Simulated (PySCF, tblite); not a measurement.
Isomers of C7H11ClO, one GFN2-xTB conformer each. Single-point energies are computed at PBE0/pcSseg-1 (PySCF, gas phase, no added dispersion term), electronic only.

Task: Rank them by PBE0/pcSseg-1 energy, lowest first (kJ/mol).
A. `[CH3:1][C:2]1([CH3:3])[CH2:4][C@:5]1([CH3:6])[C:7](=[O:8])[Cl:9]` with C4–C5–C7–O8 -12°
B. `[OH:1][CH2:2][C@H:3]1[CH2:4][CH2:5][CH2:6]/[C:7]1=[CH:8]/[Cl:9]` with H–O1–C2–C3 -64°, O1–C2–C3–C4 -61°, C2–C3–C4–C5 142°, C3–C4–C5–C6 -37°, C4–C5–C6–C7 38°, C5–C6–C7–C8 151°
C. `[CH3:1][CH2:2][C@@:3]1([CH3:4])[CH2:5][C@H:6]1[C:7](=[O:8])[Cl:9]` with C1–C2–C3–C4 -68°, C5–C6–C7–O8 23°
D. `[CH2:1]=[C:2]([C:3](=[O:4])[Cl:5])[C:6]([CH3:7])([CH3:8])[CH3:9]` with C1–C2–C3–O4 -144°
E. `[CH3:1][CH2:2][C:3]1=[CH:4][CH2:5][C@H:6]([Cl:7])[CH2:8][O:9]1` with C1–C2–C3–C4 109°, C3–C4–C5–C6 -15°, C4–C5–C6–Cl7 166°, C5–C6–C8–O9 -64°, C6–C8–O9–C3 47°
F. `[CH3:1][CH2:2][C@@:3]1([C:4](=[O:5])[Cl:6])[CH2:7][C@H:8]1[CH3:9]` with C1–C2–C3–C4 -71°, C2–C3–C4–O5 -9°
G. `[CH3:1][CH2:2][C:3]([C:4](=[O:5])[Cl:6])=[C:7]([CH3:8])[CH3:9]` with C1–C2–C3–C4 81°, C2–C3–C4–O5 -172°
H. `[CH2:1]=[CH:2][C@H:3]([CH2:4][CH3:5])[CH2:6][C:7](=[O:8])[Cl:9]` with C1–C2–C3–C4 -123°, C2–C3–C4–C5 64°, C2–C3–C6–C7 -165°, C3–C6–C7–O8 14°
I. `[CH3:1][C:2]1([C:3](=[O:4])[Cl:5])[CH2:6][CH2:7][CH2:8][CH2:9]1` with C1–C2–C3–O4 120°, C1–C2–C6–C7 119°, C2–C6–C7–C8 27°, C6–C7–C8–C9 -41°, C7–C8–C9–C2 40°
J. `[CH2:1]=[CH:2][C@H:3]([C:4](=[O:5])[Cl:6])[CH:7]([CH3:8])[CH3:9]` with C1–C2–C3–C4 -110°, C2–C3–C4–O5 -84°, C2–C3–C7–C8 -59°

Result: I (0.0), G (61.2), C (63.0), F (66.7), A (66.8), E (74.6), H (79.7), D (80.1), J (83.6), B (97.3).

As drawn, the lowest has a C=O bond and a quaternary carbon, which the highest lacks; the highest has an O–H bond and a C=C bond outside aromatic rings, which the lowest lacks. Neighbours about 10 kJ/mol apart or less (CCC(C(=O)Cl)=C(C)C and CC[C@@]1(C)C[C@H]1C(=O)Cl; CC[C@@]1(C)C[C@H]1C(=O)Cl and CC[C@@]1(C(=O)Cl)C[C@H]1C; CC[C@@]1(C(=O)Cl)C[C@H]1C and CC1(C)C[C@]1(C)C(=O)Cl; CC1(C)C[C@]1(C)C(=O)Cl and CCC1=CC[C@H](Cl)CO1; others) can change places with a better method, another conformer or zero-point energy. GFN2-xTB itself gives, in the same order: 0.0, 85.1, 76.8, 81.2, 74.3, 61.7, 128.2, 111.3, 121.1, 85.1. Both levels put the same isomer lowest; measured from each level's own lowest isomer, the values differ by up to 48.5 kJ/mol (C=C[C@H](CC)CC(=O)Cl: 128.2 against 79.7).

Task: Which frontier levels, dipoles and rotational constants go with these structures?

Result: 
```csv
SMILES,"HOMO (eV, PBE0/pcSseg-1)",LUMO (eV),dipole (D),"A, B, C (MHz)"
CC1(C(=O)Cl)CCCC1,-8.31,-0.91,3.10,"2295, 988.7, 968.8"
CCC(C(=O)Cl)=C(C)C,-7.54,-1.80,4.27,"1819, 1099, 739.0"
CC[C@@]1(C)C[C@H]1C(=O)Cl,-8.23,-0.96,3.73,"2466, 791.2, 707.8"
CC[C@@]1(C(=O)Cl)C[C@H]1C,-8.17,-0.84,3.71,"1618, 1213, 839.3"
CC1(C)C[C@]1(C)C(=O)Cl,-8.07,-0.93,3.64,"2152, 1040, 886.1"
CCC1=CC[C@H](Cl)CO1,-6.57,0.50,1.62,"3950, 680.0, 616.7"
C=C[C@H](CC)CC(=O)Cl,-7.84,-1.01,2.85,"2315, 670.3, 584.8"
C=C(C(=O)Cl)C(C)(C)C,-8.15,-1.91,3.28,"2331, 935.8, 817.3"
C=C[C@H](C(=O)Cl)C(C)C,-7.91,-1.27,3.09,"1693, 1051, 782.7"
OC[C@H]1CCC/C1=C/Cl,-7.06,-0.19,1.90,"1917, 1038, 804.0"
```

Task: What happens when harmonic zero-point energies from GFN2-xTB frequencies are added?

Result: 
| SMILES | ZPE (kJ/mol) | electronic (kJ/mol) | with ZPE (kJ/mol) |
| --- | --- | --- | --- |
| CC1(C(=O)Cl)CCCC1 | 438.1 | 0.0 | 0.0 |
| CCC(C(=O)Cl)=C(C)C | 427.6 | 61.2 | 50.6 |
| CC[C@@]1(C)C[C@H]1C(=O)Cl | 431.1 | 63.0 | 56.0 |
| CC[C@@]1(C(=O)Cl)C[C@H]1C | 431.2 | 66.7 | 59.7 |
| CC1(C)C[C@]1(C)C(=O)Cl | 429.5 | 66.8 | 58.2 |
| CCC1=CC[C@H](Cl)CO1 | 434.5 | 74.6 | 71.1 |
| C=C[C@H](CC)CC(=O)Cl | 426.8 | 79.7 | 68.4 |
| C=C(C(=O)Cl)C(C)(C)C | 427.7 | 80.1 | 69.6 |
| C=C[C@H](C(=O)Cl)C(C)C | 426.8 | 83.6 | 72.3 |
| OC[C@H]1CCC/C1=C/Cl | 435.0 | 97.3 | 94.1 |

The zero-point energies span 11.3 kJ/mol. The lowest isomer stays, but the order above it changes.

Wall times with 20 atoms in the input, where recorded: PBE0/pcSseg-1 NMR shielding in PySCF (10 runs), 34 s to 2.4 min each. They ran on one thread of various AMD EPYC and Arm Neoverse processors (where recorded). Each time covers all that its run computed. Some hosts were shared with other jobs.
